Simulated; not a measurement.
The numbers below are computed, except where a source is named.
All-electron atom: Pa69+ in [Ar] 3d4.

Level of theory: Dirac Kohn-Sham, BLYP, spin-unpolarised, spherical densities, finite nucleus; open shells fill j = l - 1/2 first; Fermi nuclear charge, rms radius 5.6995 fm (a radial shooting solver on a logarithmic mesh with Libxc functionals).

Energy parts (eV):
part                       energy
total                  -601744.05
kinetic                 757311.99
electron-nucleus      -1421759.82
Hartree                  70071.21
exchange-correlation     -7367.43

Orbitals (lengths in bohr, moments of r in powers of bohr; <r^-3> diverges for s and p1/2):
orbital  occ.  eigenvalue (eV)  <r^-3>
1s1/2       2        -117976.4       -
2s1/2       2        -26155.17       -
2p1/2       2        -25462.00       -
2p3/2       4        -21796.67   34410
3s1/2       2        -9950.881       -
3p1/2       2        -9667.924       -
3p3/2       4        -8731.399    9563
3d3/2       4        -8329.623    1726
3d5/2       0        -8129.130    1340
4s1/2       0        -5144.813       -
4p1/2       0        -5020.366       -
4p3/2       0        -4672.728    3668

The highest occupied level is 3d3/2 at -8329.6 eV. Summed over all electrons, <r^2> = 0.2983 bohr^2, which gives a Langevin (diamagnetic) susceptibility term of -0.236 x 10^-6 cm^3/mol. The electron density at the nucleus is 5.684e+06 e/bohr^3. The density falls to 0.001 e/bohr^3 at r = 0.49 bohr. For comparison, the ionisation energy in NIST's Atomic Spectra Database is 8410 eV (theoretical). In exact Kohn-Sham theory the highest level is minus the ionisation energy, but local and semilocal functionals leave it too shallow, through self-interaction and a potential that decays too fast; potentials with the right tail come closer.

Beside tabulated values, note that spin-unpolarised runs miss the spin-polarisation part of the exchange energy of open shells.

The run behind this needed 0.08 s of wall time on one thread (processor not recorded).
